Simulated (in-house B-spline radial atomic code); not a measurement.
Inner levels of nobelium as electrons are removed. A shift is the extra binding of the orbital against the neutral atom ([Rn] 5f14 7s2). Computed with an all-electron radial atomic-structure program (B-spline basis): non-relativistic Hartree-Fock, average of the configuration, point nuclei.

This level leaves out relativity, spin-orbit splitting included, which matters for heavy ions.

| ion | configuration | shift of 4f (eV) | shift of 2p (eV) | shift of 4p (eV) | radius of 4f (bohr) | radius of 2p (bohr) | radius of 4p (bohr) | Σ<r²> (bohr²) | change of density at nucleus (bohr⁻³) |
| --- | --- | --- | --- | --- | --- | --- | --- | --- | --- |
| No28+ | [Xe] 4f14 5d6 | 758.94 | 785.97 | 755.82 | 0.28594 | 0.052042 | 0.31397 | 9.7788 | 121.72 |
| No29+ | [Xe] 4f14 5d5 | 801.66 | 832.85 | 798.12 | 0.28551 | 0.052041 | 0.31372 | 9.246 | 158.6 |
| No30+ | [Xe] 4f14 5d4 | 844.93 | 880.45 | 840.94 | 0.28507 | 0.052039 | 0.31346 | 8.7274 | 196.44 |
| No31+ | [Xe] 4f14 5d3 | 888.73 | 928.78 | 884.28 | 0.28461 | 0.052037 | 0.31319 | 8.2222 | 235.25 |
| No32+ | [Xe] 4f14 5d2 | 933.08 | 977.83 | 928.13 | 0.28414 | 0.052036 | 0.31292 | 7.7301 | 275.01 |
| No33+ | [Xe] 4f14 5d1 | 977.96 | 1027.6 | 972.49 | 0.28366 | 0.052034 | 0.31263 | 7.2505 | 315.75 |
| No34+ | [Xe] 4f14 | 1023.36 | 1078.08 | 1017.35 | 0.28318 | 0.052032 | 0.31234 | 6.783 | 357.43 |
| No35+ | [Kr] 4d10 4f14 5s2 5p5 | 1070.11 | 1129.9 | 1063.04 | 0.28267 | 0.052031 | 0.31242 | 6.3495 | 403.1 |
| No36+ | [Kr] 4d10 4f14 5s2 5p4 | 1117.3 | 1182.31 | 1109.14 | 0.28216 | 0.052029 | 0.31215 | 5.9247 | 449.61 |
| No37+ | [Kr] 4d10 4f14 5s2 5p3 | 1164.92 | 1235.32 | 1155.64 | 0.28165 | 0.052027 | 0.31187 | 5.5085 | 496.98 |

Time and hardware: 11 timed runs behind this needed 0.06 to 0.23 s of wall time each (median 0.11 s), on one thread (processor not recorded).
